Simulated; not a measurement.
The numbers below are computed, except where a source is named.
Species: the palladium ion Pd4+. Configuration: [Ar] 3d10 4s1.75 4p6 4d6.25 (fractional occupations, a model configuration).

Level of theory: scalar-relativistic Kohn-Sham, LDA (Slater exchange, Perdew-Wang correlation), spin-unpolarised, spherical densities, finite nucleus; Fermi nuclear charge, rms radius 4.5318 fm (a radial shooting solver on a logarithmic mesh with Libxc functionals).

Energy parts (eV):
| part | energy |
|---|---|
| total | -137037.539 |
| kinetic | 142104.577 |
| electron-nucleus | -328781.535 |
| Hartree | 53367.951 |
| exchange-correlation | -3728.532 |

Orbitals (lengths in bohr, moments of r in powers of bohr):
orbital,occ.,eigenvalue (eV),<r^2>,<r>
1s,2,-24195.62,0.001374,0.03189
2s,2,-3585.801,0.02261,0.1385
2p,6,-3223.435,0.01779,0.1207
3s,2,-695.6009,0.1651,0.3799
3p,6,-576.4741,0.1669,0.3791
3d,10,-386.6833,0.1526,0.3576
4s,1.75,-143.6181,0.9793,0.9305
4p,6,-108.7043,1.165,1.011
4d,6.25,-57.8235,1.818,1.247
5s,0,-42.2151,5.468,2.213
5p,0,-33.5012,7.060,2.512

The highest occupied level is 4d at -57.823 eV. The electron density at the nucleus is 1.354e+05 e/bohr^3 (large components only). The density falls to 0.001 e/bohr^3 at r = 2.94 bohr. Summed over all electrons, <r^2> = 23.08 bohr^2, which gives a Langevin (diamagnetic) susceptibility term of -18.3 x 10^-6 cm^3/mol.

Run time: the run behind this took 0.14 s of wall time on one thread (processor not recorded).
